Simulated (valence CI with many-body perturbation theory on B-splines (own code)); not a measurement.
**E1 line list for Bh93+**

Calculated by valence CI with perturbative core correlation (CI+MBPT): four valence electrons over a frozen Dirac-Fock core [Ne], radial functions for each j: 11 s, 11 p, 10 d, 8 f, 5 g, 2 h, with the one-electron correlation potential Σ1, the two-electron term Σ2, the three-electron term Σ3, Breit, model QED; selected CI, second order for the rest, scaled by the run's own slope (own B-spline code, finite nucleus).

No measured spectrum was set against this ion. As an estimate, large intervals hold to a few tenths of a per cent, small ones and those within an open d or f shell to about a per cent. Among the levels kept, up to 690 cm⁻¹ of a level comes from second order outside the variational space, and about a tenth of that is noise between levels of different J, which matters for small intervals.

Lines 101 to 150 of 518 in falling wavelength, among levels below 612.30 Ry, chosen from the strongest by gf and those to the six lowest levels. Wavelengths and rates use the calculated energies. Electric multipoles are in the length gauge, E1 and E2 with the static RPA response of the core. Weak lines are less certain than strong ones. Lines between different terms over intervals too small for the method are left out, as are lines whose strength nearly cancels. The highest levels of a list are the least certain.

Levels are named by their leading jj configuration (3d3/2^4 stands for four electrons in 3d with j = 3/2), which in mixed levels can hold well under half, so a name can repeat and another be missing. Letters in brackets count levels of one name in rising energy.

```tsv
λ vac (nm)	Upper	Lower	A (s⁻¹)	log gf	Branch %
1.508	(3p1/2^2 3d3/2 3d5/2) J=2	(3p1/2^2 3p3/2 3d3/2) J=1	1.09e+12	-0.73	42.4
1.505	(3s 3p1/2 3p3/2 3d5/2) J=2 [d]	(3s 3p1/2 3p3/2^2) J=1 [b]	2.73e+12	-0.33	2.6
1.504	(3s^2 3p3/2 3d5/2) J=1	(3s^2 3p3/2^2) J=0	2.44e+12	-0.60	75.0
1.504	(3s 3p1/2 3d3/2 3d5/2) J=2 [b]	(3s 3p1/2 3p3/2 3d3/2) J=2 [c]	1.10e+12	-0.73	18.7
1.503	(3s 3p1/2 3d5/2^2) J=4 [b]	(3s 3p1/2 3p3/2 3d5/2) J=3 [c]	4.82e+11	-0.83	9.9
1.503	(3s 3p1/2 3p3/2 3d5/2) J=4 [b]	(3s 3p1/2 3p3/2^2) J=3	1.34e+12	-0.39	17.7
1.502	(3s^2 3d3/2 3d5/2) J=2	(3s^2 3p3/2 3d3/2) J=1	1.70e+12	-0.54	1.0
1.500	(3s 3p3/2^2 3d5/2) J=2 [a]	(3s 3p3/2^3) J=2	3.13e+12	-0.28	8.0
1.499	(3p1/2^2 3p3/2 3d5/2) J=1	(3p1/2^2 3p3/2^2) J=0	1.59e+12	-0.80	15.6
1.498	(3s 3p1/2 3d5/2^2) J=3 [b]	(3s 3p1/2 3p3/2 3d5/2) J=3 [c]	5.71e+11	-0.87	8.2
1.498	(3s 3p3/2^2 3d5/2) J=3 [b]	(3s 3p3/2^3) J=2	6.81e+11	-0.79	0.7
1.498	(3s^2 3p1/2 3d5/2) J=2	(3s^2 3p1/2 3p3/2) J=1	2.30e+12	-0.41	88.4
1.498	(3s 3p1/2 3d3/2 3d5/2) J=2 [a]	(3s 3p1/2 3p3/2 3d3/2) J=1 [a]	1.27e+12	-0.67	26.8
1.498	(3s 3p1/2 3d5/2^2) J=3 [a]	(3s 3p1/2 3p3/2 3d5/2) J=2 [b]	5.53e+11	-0.88	11.4
1.498	(3s 3p1/2 3d3/2 3d5/2) J=2 [c]	(3s 3p1/2 3p3/2 3d3/2) J=1 [c]	7.94e+11	-0.87	0.9
1.496	(3s 3p1/2^2 3d5/2) J=3	(3s 3p1/2^2 3p3/2) J=2	2.05e+12	-0.32	92.1
1.496	(3s 3p1/2 3p3/2 3d5/2) J=2 [c]	(3s 3p1/2 3p3/2^2) J=1 [a]	2.32e+12	-0.41	18.6
1.492	(3s 3p1/2 3d3/2 3d5/2) J=5	(3s 3p1/2 3p3/2 3d3/2) J=4	2.18e+12	-0.10	95.1
1.492	(3s 3p1/2 3d3/2 3d5/2) J=3 [a]	(3s 3p1/2 3p3/2 3d3/2) J=2 [a]	1.91e+12	-0.35	62.2
1.491	(3s 3p3/2^2 3d5/2) J=2 [c]	(3s 3p3/2^3) J=1	4.40e+12	-0.14	2.7
1.490	(3p1/2^2 3p3/2 3d5/2) J=3	(3s 3p1/2 3p3/2 3d3/2) J=2 [b]	2.63e+12	-0.21	25.8
1.490	(3s^2 3d3/2 3d5/2) J=1	(3s^2 3p3/2 3d3/2) J=1	1.15e+12	-0.94	0.7
1.490	(3s 3p1/2 3d5/2^2) J=2 [a]	(3s 3p1/2 3p3/2 3d5/2) J=3 [a]	6.46e+11	-0.97	12.6
1.489	(3s 3p1/2 3d3/2 3d5/2) J=2 [c]	(3s 3p1/2 3p3/2 3d3/2) J=1 [b]	1.05e+12	-0.76	1.2
1.489	(3s^2 3d3/2 3d5/2) J=1	(3s^2 3p3/2 3d3/2) J=0	1.25e+12	-0.90	0.8
1.489	(3s 3p1/2 3p3/2 3d5/2) J=3 [a]	(3s 3p1/2 3p3/2^2) J=2 [a]	3.16e+12	-0.13	82.8
1.489	(3s 3p1/2 3p3/2 3d5/2) J=1 [c]	(3s 3p1/2 3p3/2^2) J=1 [a]	1.50e+12	-0.83	19.3
1.487	(3s 3p1/2 3d3/2 3d5/2) J=4 [b]	(3s 3p1/2 3p3/2 3d3/2) J=3 [a]	9.48e+11	-0.55	11.2
1.485	(3s 3p1/2 3p3/2 3d5/2) J=2 [c]	(3s 3p1/2 3p3/2^2) J=2 [b]	7.79e+11	-0.89	6.2
1.484	(3s 3p1/2 3p3/2 3d5/2) J=1 [b]	(3s 3p1/2 3p3/2^2) J=0	1.42e+12	-0.85	6.3
1.481	(3s 3p1/2 3d3/2 3d5/2) J=1 [a]	(3s 3p1/2 3p3/2 3d3/2) J=1 [a]	1.13e+12	-0.95	39.8
1.480	(3s^2 3p3/2 3d5/2) J=3	(3s^2 3p3/2^2) J=2	4.23e+12	-0.01	97.5
1.480	(3s 3p1/2 3p3/2 3d5/2) J=3 [d]	(3s 3p1/2 3p3/2^2) J=2 [b]	2.46e+12	-0.25	3.5
1.479	(3s 3p1/2 3d3/2 3d5/2) J=4 [c]	(3s 3p1/2 3p3/2 3d3/2) J=4	3.35e+11	-1.00	4.2
1.479	(3s 3p1/2 3d3/2 3d5/2) J=2 [a]	(3s 3p1/2 3p3/2 3d3/2) J=2 [a]	9.14e+11	-0.82	19.3
1.478	(3p1/2^2 3d3/2 3d5/2) J=4	(3s 3p1/2 3d3/2^2) J=3	6.35e+11	-0.73	24.7
1.478	(3p1/2^2 3d5/2^2) J=4	(3s 3p1/2 3d3/2 3d5/2) J=4 [b]	4.06e+11	-0.92	9.3
1.476	(3s 3p1/2 3d5/2^2) J=1 [b]	(3s 3p1/2 3p3/2 3d5/2) J=1 [c]	1.35e+12	-0.88	20.4
1.476	(3s 3p1/2 3d3/2 3d5/2) J=1 [a]	(3s 3p1/2 3p3/2 3d3/2) J=0	1.29e+12	-0.90	45.5
1.475	(3s^2 3d5/2^2) J=0	(3s^2 3p3/2 3d5/2) J=1	5.69e+12	-0.73	96.0
1.474	(3s 3p1/2 3d3/2 3d5/2) J=4 [d]	(3s 3p1/2 3p3/2 3d3/2) J=3 [c]	1.30e+12	-0.42	0.9
1.474	(3p1/2^2 3d5/2^2) J=2	(3p1/2^2 3p3/2 3d5/2) J=2	2.02e+12	-0.48	41.5
1.473	(3s 3p1/2 3p3/2 3d5/2) J=4 [c]	(3s 3p1/2 3p3/2^2) J=3	2.16e+12	-0.20	7.9
1.473	(3s 3p1/2 3d5/2^2) J=3 [a]	(3s 3p1/2 3p3/2 3d5/2) J=3 [b]	2.41e+12	-0.26	49.8
1.470	(3s 3p1/2 3d5/2^2) J=2 [b]	(3s 3p1/2 3p3/2 3d5/2) J=2 [b]	1.50e+12	-0.62	23.8
1.470	(3s^2 3d3/2 3d5/2) J=4	(3s^2 3p3/2 3d3/2) J=3	2.31e+12	-0.17	1.6
1.470	(3s 3p1/2 3d5/2^2) J=1 [b]	(3s 3p1/2 3p3/2 3d5/2) J=2 [c]	9.85e+11	-1.02	14.9
1.465	(3s^2 3d5/2^2) J=2	(3s^2 3p3/2 3d5/2) J=2	3.30e+12	-0.28	62.7
1.465	(3p1/2^2 3d5/2^2) J=0	(3p1/2^2 3p3/2 3d5/2) J=1	3.54e+12	-0.94	61.4
1.464	(3s 3p1/2 3d5/2^2) J=2 [a]	(3s 3p1/2 3p3/2 3d5/2) J=2 [a]	2.95e+12	-0.32	57.4
```

(1) How does gf follow from A for the line at 1.508 nm?

## Answers

(1) gf = 1.4992 × (2J+1)_upper × A / σ², with σ = 6630314 cm⁻¹ and 2J+1 = 5: gf = 0.185.

The run behind this took 97 s of wall time on one thread of Arm Neoverse V2. The host was shared, so the time is rough.
